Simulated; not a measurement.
Values are calculated unless marked as measured or tabulated.
All-electron atom: Fr in [Xe] 4f14 5d10 6s1.75 6p6 7s1 6d0.25 (fractional occupations, a model configuration).

Level of theory: Dirac Kohn-Sham, PBEsol, spin-unpolarised, spherical densities, finite nucleus; open shells are shared between the two j in proportion to 2j + 1; Fermi nuclear charge, rms radius 5.6951 fm (a radial shooting solver on a logarithmic mesh with Libxc functionals).

Energy parts (eV):
part                       energy
total                  -661560.86
kinetic                 787476.58
electron-nucleus      -1688199.21
Hartree                 250767.42
exchange-correlation    -11605.65

Orbitals (lengths in bohr, moments of r in powers of bohr; r(max) is where P^2 peaks):
| orbital | occ. | eigenvalue (eV) | r(max) |
|---|---|---|---|
| 1s1/2 | 2 | -101069.0 | 0.008957 |
| 2s1/2 | 2 | -18474.14 | 0.05279 |
| 2p1/2 | 2 | -17794.65 | 0.03816 |
| 2p3/2 | 4 | -14887.43 | 0.04647 |
| 3s1/2 | 2 | -4557.155 | 0.1487 |
| 3p1/2 | 2 | -4245.861 | 0.1380 |
| 3p3/2 | 4 | -3586.275 | 0.1546 |
| 3d3/2 | 4 | -3078.076 | 0.1195 |
| 3d5/2 | 6 | -2940.561 | 0.1239 |
| 4s1/2 | 2 | -1102.927 | 0.3323 |
| 4p1/2 | 2 | -964.7081 | 0.3288 |
| 4p3/2 | 4 | -797.7533 | 0.3618 |
| 4d3/2 | 4 | -573.3731 | 0.3509 |
| 4d5/2 | 6 | -542.3007 | 0.3607 |
| 4f5/2 | 6 | -248.8707 | 0.3120 |
| 4f7/2 | 8 | -241.2502 | 0.3164 |
| 5s1/2 | 2 | -222.0243 | 0.7050 |
| 5p1/2 | 2 | -171.1471 | 0.7310 |
| 5p3/2 | 4 | -135.2758 | 0.8044 |
| 5d3/2 | 4 | -61.6906 | 0.8934 |
| 5d5/2 | 6 | -56.7089 | 0.9195 |
| 6s1/2 | 1.75 | -29.4682 | 1.579 |
| 6p1/2 | 2 | -16.6680 | 1.770 |
| 6p3/2 | 4 | -11.9698 | 1.995 |
| 6d3/2 | 0.1 | -0.5791 | 3.595 |
| 6d5/2 | 0.15 | -0.4682 | 4.000 |
| 7s1/2 | 1 | -2.4954 | 4.478 |
| 7p1/2 | 0 | -0.9331 | 6.075 |
| 7p3/2 | 0 | -0.6904 | 6.831 |

The highest occupied level is 6d5/2 at -0.468 eV. The configuration is held as typed, so some empty levels lie below it. The electron density at the nucleus is 4.081e+06 e/bohr^3. Summed over all electrons, <r^2> = 107.7 bohr^2, which gives a Langevin (diamagnetic) susceptibility term of -85.3 x 10^-6 cm^3/mol. The density falls to 0.001 e/bohr^3 at r = 5.04 bohr.

Timing: the calculation behind this needed 0.36 s of wall time on one thread (processor not recorded).
